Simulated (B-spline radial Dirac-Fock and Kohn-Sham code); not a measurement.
**Fr⁺ 5d3/2: cross section and angular parameters**

System: Fr⁺, [Xe] 4f14 5d10 6s2 6p6; threshold 73.96 eV (orbital energy of the model). Level of theory: Dirac-Hartree-Slater photoionisation with a Latter tail; cross sections with all multipoles, angular parameters from the dipole term and its interference with E2; an atomic code on a B-spline grid.

For linearly polarised light dσ/dΩ = σ/(4π) [1 + β P₂(cos θ) + (δ + γ cos²θ) sin θ cos φ], with θ from the polarisation vector and φ the angle between the beam and the projection of the electron momentum on the plane normal to the polarisation.

```
hν (eV)  σ (kb)       β       γ       δ
   83.8   10400   0.304  -0.009  -0.003
    120    1750   1.339  -0.107   0.003
    155     492   1.858   0.010   0.026
    161     408   1.890   0.074   0.024
    205     133   1.369   0.542  -0.042
    253    75.3  -0.111   0.332  -0.049
    281    69.3  -0.602   0.081  -0.006
    288    68.9  -0.666   0.033   0.006
    347    70.8  -0.680  -0.115   0.070
    600    67.1   0.305   0.188   0.053
    615    66.1   0.342   0.195   0.050
    800    53.5   0.675   0.209   0.021
   1200    32.9   1.032   0.085   0.000
 1253.6    30.9   1.061   0.069   0.000
   1930       ?       ?       ?       ?
   2110    12.9   1.314  -0.042   0.010
   2260    11.3   1.336  -0.039   0.013
   2900    6.81   1.395   0.021   0.026
   2920    6.71   1.396   0.024   0.026
 2984.4    6.40   1.400   0.033   0.027
   3060    6.06   1.404   0.044   0.028
   4000    3.30   1.432   0.210   0.044
 5414.7    1.56   1.429   0.497   0.064
   6240    1.07   1.417   0.663   0.075
   8530   0.450   1.367   1.083   0.105
  11200   0.201   1.302   1.488   0.140
  12000   0.163   1.283   1.594   0.150
  12900   0.130   1.261   1.706   0.162
  15000  0.0811   1.213   1.942   0.189
```

Problem. Give the values at 1930 eV.

Solution. σ = 15.2 kb, β = 1.282, γ = -0.039, δ = 0.007.

Values without a named source are computed, but for edge energies of neutral atoms, which are taken from tables.
